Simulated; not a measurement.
Lv+, 115 electrons, occupied as [Rn] 5f14 6d9 7s2 7p4 (not the ground configuration).

Method: scalar-relativistic Kohn-Sham, PBEsol, spin-polarised, spherical densities, finite nucleus; open shells are filled with parallel spins first (spin-orbit coupling, left out, can overturn this in heavy ions); Fermi nuclear charge, rms radius 6.12 fm (estimated from 0.836 A^(1/3) + 0.57 fm); computed with a radial shooting solver on a logarithmic mesh with Libxc functionals.

Energy parts (eV):
part                       energy
total                 -1404995.22
kinetic                1923426.40
electron-nucleus      -3800089.61
Hartree                 491239.06
exchange-correlation    -19571.06

Orbitals (lengths in bohr, moments of r in powers of bohr; <r^-3> diverges for s and p1/2; r(max) is where P^2 peaks; r(90%) holds 90 % of the orbital's charge):
| orbital | occ. | eigenvalue (eV) | r(max) | <r> | r(90%) | <r^-3> |
|---|---|---|---|---|---|---|
| 1s up | 1 | -211943.2 | 0.004749 | 0.009135 | 0.0176 | - |
| 1s down | 1 | -211943.2 | 0.004749 | 0.009135 | 0.0176 | - |
| 2s up | 1 | -43962.58 | 0.03187 | 0.03843 | 0.0611 | - |
| 2s down | 1 | -43962.51 | 0.03187 | 0.03843 | 0.0611 | - |
| 2p up | 3 | -32125.17 | 0.03033 | 0.03966 | 0.0654 | 138300 |
| 2p down | 3 | -32125.10 | 0.03033 | 0.03966 | 0.0654 | 138300 |
| 3s up | 1 | -11904.10 | 0.09306 | 0.1009 | 0.149 | - |
| 3s down | 1 | -11904.06 | 0.09306 | 0.1009 | 0.149 | - |
| 3p up | 3 | -8762.934 | 0.1030 | 0.1118 | 0.168 | 36970 |
| 3p down | 3 | -8762.890 | 0.1030 | 0.1118 | 0.168 | 36970 |
| 3d up | 5 | -6998.506 | 0.08572 | 0.1037 | 0.160 | 3062 |
| 3d down | 5 | -6998.447 | 0.08572 | 0.1037 | 0.160 | 3062 |
| 4s up | 1 | -3479.454 | 0.2067 | 0.2151 | 0.308 | - |
| 4s down | 1 | -3479.383 | 0.2067 | 0.2151 | 0.308 | - |
| 4p up | 3 | -2464.896 | 0.2348 | 0.2447 | 0.352 | 10910 |
| 4p down | 3 | -2464.830 | 0.2348 | 0.2447 | 0.352 | 10910 |
| 4d up | 5 | -1795.004 | 0.2379 | 0.2531 | 0.372 | 855.8 |
| 4d down | 5 | -1794.929 | 0.2379 | 0.2531 | 0.372 | 855.8 |
| 4f up | 7 | -1192.057 | 0.1997 | 0.2393 | 0.363 | 200.9 |
| 4f down | 7 | -1191.985 | 0.1997 | 0.2393 | 0.363 | 200.9 |
| 5s up | 1 | -951.7544 | 0.4099 | 0.4215 | 0.592 | - |
| 5s down | 1 | -951.6081 | 0.4099 | 0.4215 | 0.592 | - |
| 5p up | 3 | -610.4415 | 0.4750 | 0.4927 | 0.696 | 3210 |
| 5p down | 3 | -610.3076 | 0.4750 | 0.4927 | 0.696 | 3210 |
| 5d up | 5 | -362.7988 | 0.5212 | 0.5530 | 0.794 | 225.4 |
| 5d down | 5 | -362.6546 | 0.5212 | 0.5529 | 0.794 | 225.5 |
| 5f up | 7 | -138.7895 | 0.5659 | 0.6398 | 0.954 | 40.64 |
| 5f down | 7 | -138.5767 | 0.5659 | 0.6393 | 0.953 | 40.69 |
| 6s up | 1 | -204.0544 | 0.7996 | 0.8405 | 1.18 | - |
| 6s down | 1 | -203.6275 | 0.7992 | 0.8398 | 1.18 | - |
| 6p up | 3 | -107.1131 | 0.9723 | 1.046 | 1.48 | 715.4 |
| 6p down | 3 | -106.4473 | 0.9716 | 1.045 | 1.48 | 718.2 |
| 6d up | 5 | -38.3073 | 1.207 | 1.381 | 2.02 | 34.82 |
| 6d down | 4 | -37.3861 | 1.205 | 1.375 | 2.00 | 35.17 |
| 7s up | 1 | -32.0933 | 1.714 | 1.901 | 2.71 | - |
| 7s down | 1 | -30.8454 | 1.707 | 1.892 | 2.69 | - |
| 7p up | 3 | -13.8591 | 2.357 | 2.701 | 3.91 | 87.08 |
| 7p down | 1 | -12.4653 | 2.354 | 2.734 | 3.99 | 85.86 |

The highest occupied level is 7p down at -12.465 eV. The density falls to 0.001 e/bohr^3 at r = 4.53 bohr. The electron density at the nucleus is 5.907e+07 e/bohr^3 (large components only). Spin moment in Bohr magnetons: 3. Summed over all electrons, <r^2> = 83.85 bohr^2, which gives a Langevin (diamagnetic) susceptibility term of -66.4 x 10^-6 cm^3/mol. The spin density at the nucleus is -136.72 e/bohr^3 (1s -5.93, 2s -4.69, 3s 4.35, 4s 4.11, 5s -0.04, 6s -63.55, 7s -70.97).

Time and hardware: the calculation behind this needed 0.35 s on one thread (processor not recorded).
